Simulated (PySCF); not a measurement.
Job file and geometry (Å, from GFN2-xTB) of an NMR shielding run on SMILES C#C[C@H]1CNBN1CC=C, C7H11BN2, GIAO PBE0/pcSseg-1 NMR shielding, non-relativistic, gas phase in PySCF; density fitting, a coarse starting grid and PySCF grid level 2 are the driver's defaults:

```
$ OMP_NUM_THREADS=1 python probes_run.py task.json out

{"job": {"kind": "nmr", "xc": "PBE0", "basis": "pcSseg-1"}, "charge": 0, "multiplicity": 1}
C     -0.825772     2.692074     0.564493
C     -0.962106     1.508661     0.683154
C     -1.120857     0.066332     0.811037
C     -2.424828    -0.414708     0.123956
N     -1.969199    -1.335341    -0.892424
B     -0.576198    -1.485412    -0.888471
N     -0.063543    -0.678260     0.142691
C      1.301035    -0.479758     0.563550
C      2.023977     0.512509    -0.304786
C      3.159018     0.262305    -0.928502
H     -0.706666     3.730011     0.464317
H     -1.127943    -0.175261     1.888089
H     -2.969652     0.433255    -0.313228
H     -3.091081    -0.909453     0.843926
H     -2.666390    -1.750088    -1.483520
H      0.048016    -2.174131    -1.589004
H      1.826581    -1.439825     0.531494
H      1.306895    -0.119246     1.601745
H      1.527969     1.467516    -0.411357
H      3.657305    -0.689280    -0.836040
H      3.644518     0.995042    -1.550863
```

Question: What does the program print?

Answer: 
```
coarse grid: 17632 points
cycle   1  E = -407.0077363718  dE =  1.547e+00  |g| = 5.311e-01  |ddm| = 4.272e+00
cycle   2  E = -407.0098999097  dE = -2.164e-03  |g| = 5.454e-01  |ddm| = 1.096e+00
cycle   3  E = -407.0779914472  dE = -6.809e-02  |g| = 9.016e-02  |ddm| = 5.309e-01
cycle   4  E = -407.0792464809  dE = -1.255e-03  |g| = 4.827e-02  |ddm| = 9.783e-02
cycle   5  E = -407.0797069358  dE = -4.605e-04  |g| = 2.115e-02  |ddm| = 4.792e-02
cycle   6  E = -407.0798081441  dE = -1.012e-04  |g| = 4.156e-03  |ddm| = 1.717e-02
cycle   7  E = -407.0798121148  dE = -3.971e-06  |g| = 9.040e-04  |ddm| = 4.352e-03
final grid: 170744 points
cycle   8  E = -407.1373382736  dE = -5.505e-05  |g| = 8.305e-03  |ddm| = 5.419e-02
cycle   9  E = -407.1373345960  dE =  3.678e-06  |g| = 9.383e-03  |ddm| = 1.751e-02
cycle  10  E = -407.1373556326  dE = -2.104e-05  |g| = 1.603e-03  |ddm| = 9.406e-03
cycle  11  E = -407.1373561655  dE = -5.329e-07  |g| = 5.098e-04  |ddm| = 1.488e-03
cycle  12  E = -407.1373562199  dE = -5.442e-08  |g| = 2.076e-04  |ddm| = 4.704e-04
cycle  13  E = -407.1373562297  dE = -9.729e-09  |g| = 3.938e-05  |ddm| = 1.744e-04
cycle  14  E = -407.1373562300  dE = -2.914e-10  |g| = 1.839e-05  |ddm| = 4.869e-05
converged SCF energy = -407.1373562300

GIAO shielding tensors (ppm)
atom      isotropic    diamagn.    paramagn.     s11        s22        s33       span
  0 C      108.139     258.654    -150.515     39.583     47.196    237.639    198.056
  1 C       93.181     266.112    -172.931    -13.618     -2.658    295.818    309.436
  2 C      131.457     237.763    -106.306    103.485    129.959    160.928     57.443
  3 C      128.814     247.374    -118.561    102.502    130.646    153.293     50.791
  4 N      183.245     322.538    -139.294    123.135    179.198    247.401    124.267
  5 B       76.139     198.482    -122.343     61.128     63.354    103.935     42.807
  6 N      161.854     327.772    -165.918    101.799    163.647    220.117    118.318
  7 C      131.430     242.993    -111.563    109.545    131.474    153.271     43.726
  8 C       36.830     256.865    -220.035    -88.176     43.636    155.031    243.207
  9 C       68.081     252.420    -184.339    -41.164     85.680    159.727    200.890
 10 H       29.879      34.774      -4.894     24.840     25.279     39.519     14.680
 11 H       27.290      28.090      -0.800     23.856     25.847     32.166      8.310
 12 H       27.811      29.312      -1.501     23.480     27.489     32.465      8.985
 13 H       27.567      28.171      -0.604     23.041     26.507     33.154     10.113
 14 H       29.305      30.978      -1.673     22.325     26.762     38.828     16.503
 15 H       27.701      32.037      -4.336     25.660     27.773     29.669      4.009
 16 H       27.853      31.035      -3.182     23.203     27.347     33.008      9.806
 17 H       28.073      29.834      -1.761     24.680     27.869     31.671      6.991
 18 H       24.600      33.283      -8.683     20.740     22.659     30.401      9.661
 19 H       26.481      30.490      -4.009     22.985     25.881     30.577      7.593
 20 H       26.524      29.071      -2.547     23.584     25.366     30.621      7.037
```

Size and cost of the density-fitted run: 225 basis functions, 85 s wall time on 1 thread of an Intel Xeon, shared host; peak memory 0.93 GiB.
